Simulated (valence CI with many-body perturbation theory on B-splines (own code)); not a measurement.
**Bh⁹³⁺: fill in the table**

Calculated by relativistic CI+MBPT: four valence electrons over a frozen Dirac-Fock core [Ne], radial functions for each j: 11 s, 11 p, 9 d, 7 f, 5 g, 2 h, 1 i, with the one-electron correlation potential Σ1 (screened to all orders), the two-electron term Σ2, the three-electron term Σ3, Breit, model QED; selected single and double excitations, second order for the rest (own B-spline code, finite nucleus).

No measured spectrum was set against this ion. As an estimate, large intervals hold to a few tenths of a per cent, small ones and those within an open d or f shell to about a per cent.

```
                     Level  E (eV)
        (3s^2 3p1/2^2) J=0     0.0
    (3s^2 3p1/2 3p3/2) J=1  2300.7
    (3s^2 3p1/2 3p3/2) J=2  2313.3
    (3s 3p1/2^2 3p3/2) J=2       ?
    (3s 3p1/2^2 3p3/2) J=1  2648.7
    (3s^2 3p1/2 3d3/2) J=2       ?
    (3s^2 3p1/2 3d3/2) J=1  2741.6
    (3s 3p1/2^2 3d3/2) J=1       ?
    (3s 3p1/2^2 3d3/2) J=2  2989.6
    (3s^2 3p1/2 3d5/2) J=2  3128.2
    (3s^2 3p1/2 3d5/2) J=3  3132.7
    (3s 3p1/2^2 3d5/2) J=3  3444.7
    (3s 3p1/2^2 3d5/2) J=2  3469.3
        (3s^2 3p3/2^2) J=2       ?
        (3s^2 3p3/2^2) J=0  4662.3
(3s 3p1/2 3p3/2^2) J=2 [a]       ?
    (3s 3p1/2 3p3/2^2) J=3  4928.7
    (3s 3p1/2 3p3/2^2) J=0       ?
(3s 3p1/2 3p3/2^2) J=2 [b]  4958.2
(3s 3p1/2 3p3/2^2) J=1 [a]  4964.1
```

Levels are named by their leading jj configuration (3d3/2^4 stands for four electrons in 3d with j = 3/2), which in mixed levels can hold well under half, so a name can repeat and another be missing. Letters in brackets count levels of one name in rising energy.

(1) The levels stand in rising order. What does the calculation give for the missing energies?

## Answers

(1) (3s 3p1/2^2 3p3/2) J=2 2616.0; (3s^2 3p1/2 3d3/2) J=2 2652.6; (3s 3p1/2^2 3d3/2) J=1 2976.5; (3s^2 3p3/2^2) J=2 4629.8; (3s 3p1/2 3p3/2^2) J=2 [a] 4896.5; (3s 3p1/2 3p3/2^2) J=0 4939.3.

Timing: the calculation behind this took 3.2 min of wall time on one thread of Arm Neoverse V2. The host was shared with other jobs.
